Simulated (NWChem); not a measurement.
```json
[
 {"": "A", "SMILES": "[Cl][Nb]([Cl])([Cl])([Cl])[Cl]", "formula": "NbCl5", "geometry optimised at": "PBE-D3(BJ)/def2-SVP"},
 {"": "B", "SMILES": "O=CO[Si@@H](O)Cl", "formula": "CH3ClO3Si", "geometry optimised at": "PBE0/def2-SVP"},
 {"": "C", "SMILES": "[F][W](=[O])(=[NH])[CH3]", "formula": "CH4FNOW", "geometry optimised at": "PBE0/def2-SVP"},
 {"": "D", "SMILES": "FC=C(Cl)Cl", "formula": "C2HCl2F", "geometry optimised at": "B3LYP/6-31G* (spherical d)"}
]
```

Problem. Rank by dipole moment, lowest first, as NWChem gives it at revPBE/def2-SVP; def2 core potentials past Kr. Flexible species stand in one conformer each, which need not be the lowest.

Solution. A (0.00 D), D (1.03 D), B (1.50 D), C (1.90 D)
